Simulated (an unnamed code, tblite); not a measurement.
Removing and adding an electron: MnN hexadecafluorophthalocyanine (MnC₃₂N₉F₁₆). The state is a singlet with charge 0. Geometry: PBE-D4/def2-SVP. The unnamed code, gas phase; energy differences of separate SCF runs; the oxidised species was run as a doublet alone; the reduced species was run as a doublet alone.

```xyz
58

F     3.646   -4.195    5.533
C     2.748   -3.820    4.623
C     1.611   -4.633    4.410
F     1.475   -5.748    5.127
C     0.635   -4.281    3.459
F    -0.421   -5.072    3.292
C     0.830   -3.104    2.726
C     1.969   -2.288    2.940
C     2.938   -2.633    3.890
F     4.019   -1.895    4.123
C     1.846   -1.164    2.022
N     2.743   -0.193    1.964
C     2.605    0.847    1.159
N     1.585    1.099    0.262
C     1.846    2.306   -0.357
N     1.120    2.921   -1.276
C    -0.026    2.429   -1.717
N    -0.639    1.246   -1.352
C    -1.823    1.141   -2.056
N    -2.718    0.168   -2.000
C    -2.583   -0.870   -1.192
N    -1.541   -1.142   -0.326
C    -1.824   -2.327    0.326
N    -1.097   -2.944    1.242
C     0.048   -2.451    1.685
N     0.682   -1.290    1.288
C    -3.106   -2.844   -0.134
C    -3.842   -3.987    0.203
F    -3.428   -4.876    1.101
C    -5.071   -4.194   -0.449
F    -5.804   -5.271   -0.170
C    -5.551   -3.273   -1.409
F    -6.720   -3.512   -2.002
C    -4.814   -2.121   -1.741
F    -5.301   -1.279   -2.646
C    -3.587   -1.921   -1.095
C    -1.988    2.308   -2.911
C    -2.995    2.691   -3.806
F    -4.080    1.956   -4.033
C    -2.837    3.910   -4.492
F    -3.764    4.314   -5.360
C    -1.701    4.724   -4.278
F    -1.595    5.869   -4.952
C    -0.694    4.341   -3.372
F     0.357    5.137   -3.198
C    -0.850    3.124   -2.696
C     3.085    2.865    0.164
C     3.782    4.048   -0.115
F     3.363    4.941   -1.006
C     4.980    4.286    0.583
F     5.684    5.392    0.346
C     5.461    3.363    1.541
F     6.601    3.632    2.176
C     4.755    2.180    1.826
F     5.240    1.340    2.736
C     3.567    1.941    1.125
Mn    0.223   -0.225   -0.328
N     0.954   -0.963   -1.403
```

The xTB rows come from tblite. Single mean-field runs in def2-SVP are fitted with def2-universal-jkfit. HOMO above LUMO, or a gap near zero within one spin, warns that the state may not be the lowest or that an electron is smeared out.

**Question.** Estimate orbital energies and vertical ionisation energies and electron affinities at: GFN1-xTB; GFN2-xTB; PBE-D4/def2-SVP; r2SCAN-D4/def2-SVP; PBE0-D4/def2-SVP.

**Answer.** 
| level | −HOMO (eV) | vertical IE (eV) | −LUMO (eV) | vertical EA (eV) | HOMO–LUMO gap (eV) | IE − EA (eV) | remarks |
| --- | --- | --- | --- | --- | --- | --- | --- |
| GFN1-xTB | 11.87 | 13.32 | 10.73 | 9.26 | 1.14 | 4.05 | – |
| GFN2-xTB | 10.94 | 12.92 | 10.51 | 9.02 | 0.43 | 3.90 | – |
| PBE-D4/def2-SVP | 5.25 | 6.87 | 4.15 | 2.72 | 1.11 | 4.15 | gap within one spin near zero (+1 doublet), gap within one spin near zero (-1 doublet) |
| r2SCAN-D4/def2-SVP | 5.70 | 7.05 | 4.33 | 2.92 | 1.37 | 4.13 | – |
| PBE0-D4/def2-SVP | 6.20 | 7.17 | 3.95 | 3.01 | 2.25 | 4.16 | – |

   Raw xTB energy differences between charge states are shifted by several eV; the methods need an empirical correction for them. Sets without diffuse functions give affinities that are too small.

Wall-clock times with 58 atoms in the input: PBE-D4/def2-SVP single point in the unnamed code (3 runs), 15 to 27 s each on one NVIDIA H100 GPU, with 4 threads; r2SCAN-D4/def2-SVP single point in the unnamed code (3 runs), 18 to 20 s each on one NVIDIA H100 GPU, with 4 threads; PBE0-D4/def2-SVP single point in the unnamed code (3 runs), 14 to 42 s each on one NVIDIA H100 GPU, with 4 threads. They ran on 4 threads of AMD EPYC 7R13, plus one NVIDIA H100 GPU. The hosts and some GPUs were shared, so the times are rough. The unnamed code was a development build.
